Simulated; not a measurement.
Input:

Input:
```yaml
crystal:
  periodic: [false, false, false]
  atoms:
    - {symbol: C, position_ang: [-0.01842575, -0.01201890, -1.11898932]}
    - {symbol: C, position_ang: [0.00331066, 0.00215950, 0.20105489]}
    - {symbol: H, position_ang: [0.85046000, 0.27258854, -1.70682953]}
    - {symbol: H, position_ang: [-0.90609165, -0.30887639, -1.67165997]}
    - {symbol: C, position_ang: [0.02438704, 0.01590737, 1.48101601]}
basis:
  gaussian:
    orbitals: aug-cc-pVQZ
hamiltonian:
  xc: hf
total_charge: -1
magnetization: {spin_polarized: true, initial_magnetization: 1}
```

Which total energy does the run end on?

-114.68548 Eh (HF/aug-cc-pVQZ). The basis has 332 functions.

This state (charge -1, doublet) is run at the relaxed geometry of the species with charge 0 and multiplicity 1.

The determinant is spin-contaminated: <S^2> is 0.90 against 0.75 for a pure state.
